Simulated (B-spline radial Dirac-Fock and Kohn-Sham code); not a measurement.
Bh⁶²⁺: scattering cross sections and density moments

System: Bh⁶²⁺, configuration 1s2 2s2 2p6 3s2 3p6 3d10 4s2 4p6 4d9 (predicted ground configuration).

These are calculated numbers from an atomic code on a B-spline grid; the model is Dirac-Fock orbitals of the configuration average with a finite nucleus.

| Property | Result |
| --- | --- |
| Sum of ⟨r⟩ | 6.723 bohr |
| Sum of ⟨r²⟩ | 1.529 bohr² |
| Sum of ⟨1/r⟩ | 927.64 per bohr |
| Langevin diamagnetic susceptibility | -1.21 × 10⁻⁶ cm³/mol |
| Lamb shielding (α²/3)Σ⟨1/r⟩ | 16470 ppm |

Coherent scattering is the Thomson cross section weighted by f₀², without anomalous dispersion; incoherent scattering is Klein-Nishina weighted by S. The Lamb formula is the non-relativistic shielding expression. Electron correlation is left out. A dash stands where the photon energy is too low for the impulse approximation behind that column.

```tsv
hν (keV)	coherent (b)	incoherent (b)	incoherent per electron (b)
10	1156	–	–
17.4793	892.9	–	–
20	809.3	–	–
30	553.9	7.330	0.163
50	308.2	10.92	0.243
100	113.8	14.23	0.316
200	37.18	14.74	0.328
500	7.396	12.04	0.268
```

Incoherent scattering overtakes coherent scattering between 200 and 500 keV.
